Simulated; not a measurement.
## Ligand exchange: Sn(CH3)Br + C4H10S → Sn(CH3)(SH) + C4H9Br

Species: Sn(CH3)Br, singlet; C4H10S (1-butanethiol) `CCCCS`, singlet; Sn(CH3)(SH), singlet; C4H9Br (1-bromobutane) `CCCCBr`, singlet. The partners trade Br for SH: Sn–Br and C–SH bonds give way to Sn–SH and C–Br.

Shapes, held fixed at every level: PBE0-D4/def2-TZVP. Flexible molecules stand in one conformer, not always the lowest. Programs: an electronic-structure code. The zero-point and thermal change to 298 K, harmonic and unscaled (PBE0-D4/def2-TZVP), is -0.9 kJ/mol.

Question: Estimate ΔH(298 K) of this reaction.

Answer: The highest level, CCSD(T)/def2-TZVPP, gives ΔH(298 K) = +38.1 kJ/mol; the levels span +36.7 to +45.4. The column of differences is taken from that level and isn't an error. No measured value is set beside it here. For atoms past krypton def2 sets carry core potentials with scalar relativity. Relativity is left out for Br unless named. Correlated rows may include outer-core shells of Br, Sn, which these sets cover unevenly.

```csv
level,kind,ΔH(298 K) (kJ/mol),less CCSD(T)/def2-TZVPP
SPW92/def2-TZVPP,LDA,+36.7,-1.4
r2SCAN-D4/def2-TZVPP,meta-GGA,+41.6,+3.5
B3LYP-D4/def2-TZVPP,global hybrid,+42.6,+4.5
PBE0-D4/def2-TZVPP,global hybrid,+43.5,+5.4
r2SCAN0-D4/def2-TZVPP,global hybrid,+45.4,+7.3
wB97M-V/def2-TZVPP,range-separated hybrid,+45.0,+6.9
B2PLYP/def2-TZVPP,double hybrid,+43.1,+5.0
CCSD(T)/def2-TZVPP,coupled cluster or CI,+38.1,0.0
```

Cost: 36 timed runs behind this (inputs of 6 to 15 atoms) took 0.7 s to 18 min of wall time each (median 5.5 s), on 2 to 4 threads of AMD EPYC 7R13 or Arm Neoverse V1 (where recorded), plus one NVIDIA H100 GPU for 9 of the runs. Some hosts and some GPUs were shared, so the times are rough. The program was a development build.
